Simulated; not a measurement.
The barium ion Ba2+, 54 electrons, occupied as [Kr] 4d8 5s2 5p6 4f2 (not the ground configuration). Calculated with a radial shooting solver on a logarithmic mesh with Libxc functionals: Dirac Kohn-Sham, revPBE, spin-unpolarised, spherical densities, finite nucleus; open shells fill j = l - 1/2 first; Fermi nuclear charge, rms radius 4.8378 fm.

Normalised radial functions P(r) = r R(r) (large component), r in bohr:

r,4p3/2,4d5/2,4f5/2
0.004175,0.0159,0.0002,0.0000
0.006379,0.0343,0.0007,0.0000
0.00967,0.0706,0.0022,0.0000
0.01478,0.1398,0.0070,0.0000
0.0224,0.2529,0.0209,0.0002
0.03395,0.4037,0.0587,0.0010
0.05189,0.5212,0.1517,0.0042
0.07865,0.4202,0.3315,0.0158
0.1202,-0.0763,0.5824,0.0541
0.1822,-0.6899,0.6935,0.1533
0.2784,-0.5639,0.3014,0.3581
0.422,0.5788,-0.5924,0.6411
0.6397,1.3702,-1.2297,0.8652
0.9775,0.8771,-0.9614,0.8524
1.482,0.2127,-0.3555,0.6371
2.264,0.0155,-0.0536,0.3609
3.432,0.0002,-0.0026,0.1480
5.245,0.0000,0.0000,0.0368

4p3/2: eigenvalue -195.72 eV, 2 radial nodes at r = 0.114, 0.350 bohr, <r> = 0.719 bohr, 90 % of the charge inside 1.05 bohr. 4d5/2: eigenvalue -107.42 eV, 1 radial node at r = 0.325 bohr, <r> = 0.793 bohr, 90 % of the charge inside 1.19 bohr. 4f5/2: eigenvalue -14.180 eV, 0 radial nodes, <r> = 1.23 bohr, 90 % of the charge inside 2.16 bohr.

Run time: the calculation behind this needed 0.19 s of wall time on one thread of Arm Neoverse N1. The host was shared with other jobs, which can slow a run.
